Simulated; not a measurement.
Species: Db. Configuration: [Rn] 5f14 6d3 7s2. All-electron calculation, scalar-relativistic Kohn-Sham, LDA (Slater exchange, Perdew-Wang correlation), spin-unpolarised, spherical densities, finite nucleus; Fermi nuclear charge, rms radius 5.96 fm (estimated from 0.836 A^(1/3) + 0.57 fm). Program: a radial shooting solver on a logarithmic mesh with Libxc functionals.

Unscreened Slater integrals over Kohn-Sham orbitals (eV). Empty in this configuration: 7p.

F0(6d,6d): 9.7992
F2(6d,6d): 4.9179
F4(6d,6d): 3.1832
F0(6d,7s): 8.5753
G2(6d,7s): 3.4822
F0(6d,5f): 12.810
F2(6d,5f): 3.3574
F4(6d,5f): 1.6184
G1(6d,5f): 1.4051
G3(6d,5f): 1.1224
G5(6d,5f): 0.86499
F0(6d,6p): 12.074
F2(6d,6p): 5.2561
G1(6d,6p): 5.5141
G3(6d,6p): 3.4184
F0(6d,7p): 5.9279
F2(6d,7p): 2.0762
G1(6d,7p): 1.5425
G3(6d,7p): 1.0441
F0(7s,7s): 7.8932
F0(7s,5f): 10.139
G3(7s,5f): 0.42397
F0(7s,6p): 9.7522
G1(7s,6p): 1.0163
F0(7s,7p): 5.7512
G1(7s,7p): 2.6824
F0(5f,5f): 27.468
F2(5f,5f): 13.742
F4(5f,5f): 9.0416
F6(5f,5f): 6.6691
F0(5f,6p): 20.157
F2(5f,6p): 8.3529
G2(5f,6p): 4.7505
G4(5f,6p): 3.6096
F0(5f,7p): 6.3820
F2(5f,7p): 0.65519
G2(5f,7p): 0.14633
G4(5f,7p): 0.12918
F0(6p,6p): 17.332
F2(6p,6p): 9.4571
F0(6p,7p): 6.2602
F2(6p,7p): 1.1096
G0(6p,7p): 0.16642
G2(6p,7p): 0.22544
F0(7p,7p): 4.8171
F2(7p,7p): 2.5316

Derived for the open shells (J is the average intra-shell exchange parameter used in DFT+U). 6d: Racah B = F2/49 - 5 F4/441 = 0.06427 eV, C = 35 F4/441 = 0.2526 eV, C/B = 3.93, F4/F2 = 0.647, J = (F2 + F4)/14 = 0.5786 eV.

Run time: the run behind this needed 0.22 s (wall time) on one thread (processor not recorded).
